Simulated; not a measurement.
Species: the holmium ion Ho4+. Configuration: [Kr] 4d10 4f9 5s2 5p5 5f1 (not the ground configuration). Calculated with a radial shooting solver on a logarithmic mesh with Libxc functionals: scalar-relativistic Kohn-Sham, BLYP, spin-unpolarised, spherical densities, point nucleus.

Unscreened Slater integrals over Kohn-Sham orbitals (cm^-1). Empty in this configuration: 5d.

integral,value
"F0(5f,5f)",59335
"F2(5f,5f)",31644
"F4(5f,5f)",21064
"F6(5f,5f)",15567
"F0(5f,4f)",78366
"F2(5f,4f)",10901
"F4(5f,4f)",4429.4
"F6(5f,4f)",2751.6
"G0(5f,4f)",4125.9
"G2(5f,4f)",4152.1
"G4(5f,4f)",2995.7
"G6(5f,4f)",2259.7
"F0(5f,5p)",74385
"F2(5f,5p)",21069
"G2(5f,5p)",8765.6
"G4(5f,5p)",6088.7
"F0(5f,5s)",75227
"G3(5f,5s)",4156.4
"F0(5f,5d)",71801
"F2(5f,5d)",28036
"F4(5f,5d)",16103
"G1(5f,5d)",25661
"G3(5f,5d)",15890
"G5(5f,5d)",11315
"F0(4f,4f)",275440
"F2(4f,4f)",131810
"F4(4f,4f)",82858
"F6(4f,4f)",59653
"F0(4f,5p)",172120
"F2(4f,5p)",58930
"G2(4f,5p)",28493
"G4(4f,5p)",22620
"F0(4f,5s)",190690
"G3(4f,5s)",33663
"F0(4f,5d)",136720
"F2(4f,5d)",36686
"F4(4f,5d)",18254
"G1(4f,5d)",15915
"G3(4f,5d)",13680
"G5(4f,5d)",10629
"F0(5p,5p)",143070
"F2(5p,5p)",77678
"F0(5p,5s)",151750
"G1(5p,5s)",102300
"F0(5p,5d)",121780
"F2(5p,5d)",61509
"G1(5p,5d)",73607
"G3(5p,5d)",45955
"F0(5s,5s)",162830
"F0(5s,5d)",126420
"G2(5s,5d)",48630
"F0(5d,5d)",108680
"F2(5d,5d)",58006
"F4(5d,5d)",38940

Derived for the open shells (J is the average intra-shell exchange parameter used in DFT+U). 4f: F4/F2 = 0.629, F6/F2 = 0.453, J = (286 F2 + 195 F4 + 250 F6)/6435 = 10690 cm^-1. 5p: J = F2/5 = 15540 cm^-1. 5f: F4/F2 = 0.666, F6/F2 = 0.492, J = (286 F2 + 195 F4 + 250 F6)/6435 = 2649 cm^-1.

Time and hardware: the calculation behind this took 0.17 s (wall time) on one thread (processor not recorded).
